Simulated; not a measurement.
Results of a calculation; reference values are marked as such.
Species: Rn XLVIII. Configuration: [Kr] 4d3 (the NIST ground configuration). Code: a radial shooting solver on a logarithmic mesh with Libxc functionals. Model: Dirac Kohn-Sham, LB94 model potential, spin-unpolarised, spherical densities, finite nucleus; open shells fill j = l - 1/2 first; Fermi nuclear charge, rms radius 5.6915 fm. Some entries of the table are withheld. Estimate them.

orbital,occ.,eigenvalue (eV),r(max) (bohr),<1/r> (bohr^-1)
1s1/2,2,-101017.9,0.009120,(1)
2s1/2,2,-20326.39,0.05359,27.29
2p1/2,2,-19671.45,0.03881,(2)
2p3/2,4,-16898.85,0.04702,(3)
3s1/2,2,-6702.177,0.1503,10.09
3p1/2,2,-6405.920,0.1395,10.01
3p3/2,4,-5763.934,0.1556,8.408
3d3/2,4,-5285.478,0.1201,8.297
3d5/2,6,-5149.795,0.1244,7.952
4s1/2,2,-3077.257,0.3210,4.756
4p1/2,2,(4),0.3155,4.689
4p3/2,4,(5),0.3419,4.127
4d3/2,3,-2535.978,(6),4.020
4d5/2,0,-2492.720,(7),3.899

Answer. 
(1) 1s1/2 <1/r> (bohr^-1): 109.3
(2) 2p1/2 <1/r> (bohr^-1): 27.29
(3) 2p3/2 <1/r> (bohr^-1): 21.13
(4) 4p1/2 eigenvalue (eV): -2947.111
(5) 4p3/2 eigenvalue (eV): -2741.404
(6) 4d3/2 r(max) (bohr): 0.3242
(7) 4d5/2 r(max) (bohr): 0.3314

The run behind this took 0.13 s (wall time) on one thread (processor not recorded).
